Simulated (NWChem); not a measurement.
|  | SMILES | formula | geometry optimised at |
|---|---|---|---|
| A | [OH][In]([OH])[SH] | InH3SO2 | PBE0/def2-SVP |
| B | C[O][Au]<-[OH2] | CH5AuO2 | PBE0/def2-SVP |
| C | [F][Mg][NH2] | MgNH2F | B3LYP/6-31G* (spherical d) |
| D | [Cl][InH][CH]=C | C2H4ClIn | PBE0/def2-SVP |

Question: Rank by dipole moment, lowest first, as NWChem gives it at r2SCAN/def2-SVP; def2 core potentials past Kr. Flexible species stand in one conformer each, which need not be the lowest.

Answer: A (0.58 D), C (2.31 D), D (3.12 D), B (5.91 D)
